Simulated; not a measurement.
Species: the seaborgium ion Sg6+. Configuration: [Rn] 5f13 7p1 (not the ground configuration).

Calculated with a radial shooting solver on a logarithmic mesh with Libxc functionals: Dirac Kohn-Sham, PBE, spin-unpolarised, spherical densities, finite nucleus; open shells fill j = l - 1/2 first; Fermi nuclear charge, rms radius 5.97 fm (estimated from 0.836 A^(1/3) + 0.57 fm).

Energy parts (eV):
total: -1108505.08
kinetic: 1495274.11
electron-nucleus: -2981452.26
Hartree: 394704.46
exchange-correlation: -17031.40

Orbitals (lengths in bohr, moments of r in powers of bohr; r(90%) holds 90 % of the orbital's charge):
| orbital | occ. | eigenvalue (eV) | r(90%) | <1/r> |
|---|---|---|---|---|
| 1s1/2 | 2 | -165197.4 | 0.0205 | 162.6 |
| 2s1/2 | 2 | -32753.19 | 0.0718 | 42.71 |
| 2p1/2 | 2 | -31822.25 | 0.0611 | 42.99 |
| 2p3/2 | 4 | -23851.69 | 0.0775 | 26.91 |
| 3s1/2 | 2 | -8690.223 | 0.175 | 15.19 |
| 3p1/2 | 2 | -8244.785 | 0.167 | 15.16 |
| 3p3/2 | 4 | -6342.155 | 0.197 | 10.88 |
| 3d3/2 | 4 | -5643.938 | 0.175 | 10.79 |
| 3d5/2 | 6 | -5297.085 | 0.183 | 10.07 |
| 4s1/2 | 2 | -2455.392 | 0.362 | 6.496 |
| 4p1/2 | 2 | -2242.237 | 0.361 | 6.403 |
| 4p3/2 | 4 | -1712.393 | 0.418 | 4.944 |
| 4d3/2 | 4 | -1378.682 | 0.417 | 4.775 |
| 4d5/2 | 6 | -1288.356 | 0.432 | 4.522 |
| 4f5/2 | 6 | -849.0649 | 0.418 | 4.298 |
| 4f7/2 | 8 | -823.1413 | 0.425 | 4.204 |
| 5s1/2 | 2 | -656.0060 | 0.713 | 2.980 |
| 5p1/2 | 2 | -564.1411 | 0.735 | 2.873 |
| 5p3/2 | 4 | -419.4353 | 0.852 | 2.308 |
| 5d3/2 | 4 | -285.1796 | 0.932 | 2.097 |
| 5d5/2 | 6 | -264.0505 | 0.971 | 1.994 |
| 6s1/2 | 2 | -166.8430 | 1.49 | 1.296 |
| 6p1/2 | 2 | -135.9948 | 1.62 | 1.189 |
| 5f5/2 | 6 | -110.3271 | 1.26 | 1.578 |
| 6p3/2 | 4 | -107.8089 | 1.91 | 0.9661 |
| 5f7/2 | 7 | -106.4336 | 1.29 | 1.538 |
| 7p1/2 | 1 | -53.9712 | 3.39 | 0.5367 |
| 7p3/2 | 0 | -47.2088 | 3.82 | 0.4681 |

The highest occupied level is 7p1/2 at -53.971 eV. Summed over all electrons, <r^2> = 41.63 bohr^2, which gives a Langevin (diamagnetic) susceptibility term of -33 x 10^-6 cm^3/mol. The density falls to 0.001 e/bohr^3 at r = 3.54 bohr. The electron density at the nucleus is 2.053e+07 e/bohr^3.

Cost: the calculation behind this took 0.22 s of wall time on one thread (processor not recorded).
